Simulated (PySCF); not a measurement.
Isomers C8H14OSi:

A. `C=C(C)[C@@]1([SiH3])C[C@H]1C(C)=O`
B. SMILES C=CCC(=O)/C=C/[SiH](C)C
C. `CC#C[SiH2]OC/C=C/CC`
D. `InChI=1S/C8H14OSi/c1-8(2,3)6-4-7(10)9-5-6/h4-5H,1-3,10H3`

Spectrum 1. ¹H NMR (500 MHz, computed): δ 7.75 (m, 1H), 7.07 (d, 1H), 6.02 (m, 1H), 5.69 (m, 1H), 5.57 (m, 1H), 4.59 (m, 1H), 3.17 (d, 2H), 0.21 (d, 6H). ¹³C{¹H} NMR (computed): δ 196.6 (C), 156.6 (CH), 146.3 (CH), 141.8 (CH), 127.6 (CH2), 56.2 (CH2), -2.5 (CH3).

Spectrum 2. ¹H NMR (500 MHz, computed): δ 5.24 (br s, 1H), 4.70 (br s, 1H), 3.97 (s, 3H), 2.30 (s, 3H), 2.12 (m, 1H), 1.88 (s, 3H), 1.45 (m, 1H), 0.84 (m, 1H). ¹³C{¹H} NMR (computed): δ 209.2 (C), 151.5 (C), 123.1 (CH2), 36.1 (CH3), 33.7 (CH), 29.4 (C), 25.3 (CH3), 21.3 (CH2).

Spectrum 3. ¹H NMR (500 MHz, computed): δ 7.58 (m, 1H), 7.12 (m, 1H), 4.44 (s, 3H), 1.30 (s, 9H). ¹³C{¹H} NMR (computed): δ 153.8 (C), 148.3 (CH), 143.9 (C), 130.3 (CH), 32.7 (CH3), 32.0 (C).

Spectrum 4. ¹H NMR (500 MHz, computed): δ 6.05 (m, 1H), 5.87 (m, 1H), 4.97 (s, 2H), 4.32 (d, 2H), 2.12 (m, 2H), 2.08 (s, 3H), 1.09 (t, 3H). ¹³C{¹H} NMR (computed): δ 142.5 (CH), 137.5 (CH), 113.0 (C), 84.6 (C), 69.1 (CH2), 32.0 (CH2), 17.3 (CH3), 5.9 (CH3).

PySCF calculation with NMR shieldings at PBE0/pcSseg-1/GIAO and geometry: GFN2-xTB; a single conformation, relativity neglected, no solvent model, averaged over atoms made equivalent by symmetry, fast rotation or ring inversion.

Scale: ¹H (31.72 ppm), ¹³C (186.93 ppm) against TMS (reference shieldings calculated alike). Where no couplings were computed, multiplicities follow the n + 1 count of equivalent neighbours, and m marks all less simple cases (inequivalent or close neighbours, rings, F or P nearby). Shifts are as computed. Against solution values, carbons near 30 ppm lie about +3 ppm off and those near 130 ppm about +5 ppm. Of 1211 compounds with measured shifts, 218 miss one by over three times the rms of a fit or turn the order of signals round; such compounds aren't used in these exercises.

Question: Match each spectrum to its structure.

Answer: 1–B, 2–A, 3–D, 4–C.

- Spectrum 1 (B): 7 ¹³C signals; δC 196.6 is a ketone carbonyl carbon; δC 156.6 is a β carbon of a C=C–C=O unit.
- Spectrum 2 (A): 8 ¹³C signals; δC 209.2 is a ketone carbonyl carbon; δC 151.5 is a fully substituted alkene carbon.
- Spectrum 3 (D): 6 ¹³C signals; δC 130.3 is an aromatic CH; δC 32.7 is a methyl carbon.
- Spectrum 4 (C): 8 ¹³C signals; δC 142.5 is an alkene CH; δC 137.5 is an alkene CH.

Run times: 4 timed runs behind this (PBE0/pcSseg-1 NMR shielding; inputs of 24 atoms) took 2.1 to 3.4 min of wall time each, on one thread of various Arm Neoverse and Intel Xeon processors. The hosts were shared with other jobs.
